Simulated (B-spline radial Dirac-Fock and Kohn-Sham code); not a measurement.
Compton profile of Ac⁷⁰⁺

System: Ac⁷⁰⁺ in the configuration [Ar] 3d1.

Calculated with a radial finite-basis atomic code, using the impulse approximation on relativistic Hartree-Fock (Dirac-Fock) wave functions, averaged over the configuration. pz is in atomic units of momentum; subshell profiles are per electron, for a selection of subshells; open shells are spread over both j values by their weights.

| pz | J total | J 1s1/2 | J 3p1/2 | J 3d5/2 |
| --- | --- | --- | --- | --- |
| 0 | 0.5058 | 0.00782 | 0.0331 | 0.0237 |
| 0.8 | 0.5045 | 0.00782 | 0.0331 | 0.0237 |
| 1 | 0.5038 | 0.00782 | 0.0331 | 0.0237 |
| 1.2 | 0.5029 | 0.00782 | 0.0331 | 0.0237 |
| 1.4 | 0.5019 | 0.00782 | 0.0331 | 0.0237 |
| 1.6 | 0.5008 | 0.00781 | 0.0331 | 0.0237 |
| 1.8 | 0.4994 | 0.00781 | 0.0331 | 0.0237 |
| 2 | 0.4979 | 0.00781 | 0.0331 | 0.0237 |
| 2.5 | 0.4935 | 0.00781 | 0.0330 | 0.0237 |
| 3 | 0.4881 | 0.00780 | 0.0329 | 0.0237 |
| 4 | 0.4745 | 0.00778 | 0.0327 | 0.0237 |
| 5 | 0.4573 | 0.00776 | 0.0321 | 0.0237 |
| 7 | 0.4134 | 0.00771 | 0.0300 | 0.0235 |
| 10 | 0.3344 | 0.00759 | 0.0241 | 0.0225 |
| 15 | 0.2157 | 0.00732 | 0.0119 | 0.0179 |
| 20 | 0.1449 | 0.00696 | 0.00432 | 0.0115 |
| 30 | 0.08057 | 0.00607 | 0.00143 | 0.00319 |
| 40 | 0.04667 | 0.00509 | 0.00131 | 0.000765 |
| 60 | 0.01727 | 0.00329 | 0.000519 | 5.46e-05 |
| 100 | 0.004122 | 0.00123 | 6.32e-05 | 1.00e-06 |

J(0) = 0.5058. The 3p3/2 subshell gives the largest part, 28 %.

Mean momentum ⟨p⟩ by subshell (a.u.): 1s1/2 105, 2s1/2 37.6, 2p1/2 48.8, 2p3/2 40.2, 3s1/2 20.2, 3p1/2 23.8, 3p3/2 21.3, 3d3/2 25.4, 3d5/2 24.6.
